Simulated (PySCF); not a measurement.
Atoms are numbered as in `[CH2:1]=[CH:2][CH2:3][SiH2:4][SH:5]`; H(Xn) means a hydrogen on atom n. Ha(C1) is cis to C3; Hb(C1) is trans to C3.

Geometry: PBE0-D3(BJ)/def2-SVP; GIAO shifts from PySCF, gas phase, non-relativistic, averaged over equivalent atoms.

At PBE0/cc-pVDZ (118 basis functions, 16 s wall time on 1 thread of an Arm Neoverse N1, shared host):
| atoms | δ (ppm) |
| --- | --- |
| C2 | 133.4 |
| C1 | 116.9 |
| C3 | 25.2 |
| Si4 | -24.7 |
| S5 | -260.8 |
| H(C2) | 5.80 |
| Hb(C1) | 5.24 |
| Ha(C1) | 5.19 |
| H(Si4) | 4.63 |
| H(C3) | 1.79 |
| H(S5) | 0.52 |

Referencing at the same level of theory: TMS for ¹³C (σref 196.75) and ²⁹Si (σref 418.61) and ¹H (σref 31.29); ³³S (σref 548.96) vs CS2.

Q: Estimate the result of repeating the calculation with LDA/pcSseg-1.

A: 
```csv
atoms,δ at LDA/pcSseg-1,change
C2,145.8,+12.4
C1,127.7,+10.8
C3,29.5,+4.3
Si4,-29.7,-5.0
S5,-278.5,-17.7
H(C2),5.87,+0.07
Hb(C1),5.42,+0.18
Ha(C1),5.30,+0.11
H(Si4),4.99,+0.36
H(C3),1.92,+0.13
H(S5),1.03,+0.51
```

Shifts are taken against calculated references (same method and geometry level): ¹³C (σref 180.72), ²⁹Si (σref 318.36), ¹H (σref 30.83) against TMS; ³³S (σref 480.15) vs CS2.

The largest change is at S5 (sulfur bonded to Si, H). Cost: 139 basis functions, 14 s wall time on 1 thread of an Arm Neoverse V1, shared host. The order of the carbon signals is the same at both levels.
